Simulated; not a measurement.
Reactions of CH$_{3}$BOS, SMILES `BSC=O`.

Isolated molecules relaxed with PBE0-D4/def2-TZVP; ΔE leaves out vibrations. CBS: MP2 limit from def2 TZ/QZ plus the TZ coupled-cluster correction, frozen cores. This one scheme is used for every species, atoms too. Functionals use def2-TZVPP. No spin–orbit coupling; open shells (•) take unrestricted orbitals. Spin–orbit coupling would lower the free atoms: a little for B, C, O, S. For Se outer-core shells are correlated without core-valence functions, so the limit isn't a true one: a few kJ/mol of doubt a bond, and 10 to 20 or more in all where bonds break to atoms. Scalar relativity is left out up to krypton. Each species was taken in one conformer, which may not be the lowest.

| reaction | PBE0-D4 (eV) | r2SCAN-D4 (eV) |
| --- | --- | --- |
| `BSC=O` → `OBC=S` | -0.46 | -0.41 |
| `BSC=O` + `O=CO` → `O=COC=O` + `BS` | 0.26 | 0.25 |
| `BSC=O` → `OB1CS1` | -1.53 | -1.45 |
| `BSC=O` → `B1OCS1` | -1.16 | -1.04 |
| `BSC=O` + `B[SeH]` → `B[Se]C=O` + `BS` | 0.00 | -0.01 |
| `BSC=O` → B• + C• + 3 H• + O• + S• | 27.85 | 27.98 |

(1) Give the CCSD(T)/CBS values in the same order. (Best estimate.)

Largest T1 diagnostic: 0.018, for `BSC=O`.

Answers

(1) Computed: -0.68, 0.23, -1.49, -1.16, -0.01, 27.50 eV.

Wall-clock times of runs on species here (5 to 7 atoms): PBE0-D4/def2-TZVPP single point (9 runs), 0.55 to 4.1 s each; PBE0-D4/def2-TZVP vibrational analysis (9 runs), 8 s to 2.1 min each. They ran on 2 threads of various AMD EPYC and Arm Neoverse processors (where recorded). Some hosts were shared with other jobs. The program was a development build.
